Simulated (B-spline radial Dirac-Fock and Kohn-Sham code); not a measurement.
Level of theory: multi-electron Dirac-Fock with separately optimised hole states, Breit and Lamb-shift corrections added in first order; a B-spline atomic structure program. The model has no electron correlation.

Q: An atom or ion in its tabulated ground configuration has these computed binding energies (the last is its least bound level). Which is it?

```tsv
level	binding energy (eV)
K	6315.9
L1	1009.8
L2	896.2
L3	887.6
M1	323.7
M2,3	296.0
```

A: Cr¹¹⁺: Z = 24 with 13 electrons, [Ne] 3s2 3p1. The hydrogen-like estimate √(E/Ry) = 21.5 for the K level lies 2.5 below Z; the outermost level, at 296.0 eV, points to the charge.

Q: An atom or ion in its tabulated ground configuration has these computed binding energies (the last is its least bound level). Which is it?

```tsv
level	binding energy (eV)
1s	98756.1
2s	22382.4
2p1/2	21741.3
3s	8852.8
3p	8168.9
```

A: Po⁶⁷⁺: Z = 84 with 17 electrons, [Ne] 3s2 3p5. The hydrogen-like estimate √(E/Ry) = 85.2 for the K level lies 1.2 above Z (screening lowers it, relativity raises it); the outermost level, at 8168.9 eV, points to the charge.
